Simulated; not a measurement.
Species: Eu XII. Configuration: [Kr] 4d10 4f3 5s2 5p1 (not the ground configuration). Calculated with a radial shooting solver on a logarithmic mesh with Libxc functionals: non-relativistic Kohn-Sham, PBE, spin-polarised, spherical densities, point nucleus; open shells are filled with parallel spins first (spin-orbit coupling, left out, can overturn this in heavy ions); relativity is left out, which matters for an element this heavy.

Unscreened Slater integrals over Kohn-Sham orbitals (cm^-1). They are taken over the spin-up orbitals.

F0(5p,5p): 152170
F2(5p,5p): 83014
F0(5p,4f): 183210
F2(5p,4f): 63499
G2(5p,4f): 24249
G4(5p,4f): 21154
F0(5p,5s): 156010
G1(5p,5s): 108460
F0(5p,4d): 186310
F2(5p,4d): 59816
G1(5p,4d): 17025
G3(5p,4d): 17196
F0(4f,4f): 289160
F2(4f,4f): 145230
F4(4f,4f): 92838
F6(4f,4f): 67305
F0(4f,5s): 190840
G3(4f,5s): 25924
F0(4f,4d): 299600
F2(4f,4d): 149390
F4(4f,4d): 96835
G1(4f,4d): 173390
G3(4f,4d): 111640
G5(4f,4d): 79740
F0(5s,5s): 160280
F0(5s,4d): 194250
G2(5s,4d): 20041
F0(4d,4d): 313740
F2(4d,4d): 160640
F4(4d,4d): 108040

Derived for the open shells (J is the average intra-shell exchange parameter used in DFT+U). 4f: F4/F2 = 0.639, F6/F2 = 0.463, J = (286 F2 + 195 F4 + 250 F6)/6435 = 11880 cm^-1. 5p: J = F2/5 = 16600 cm^-1.

Cost: the run behind this took 0.21 s of wall time on one thread (processor not recorded).
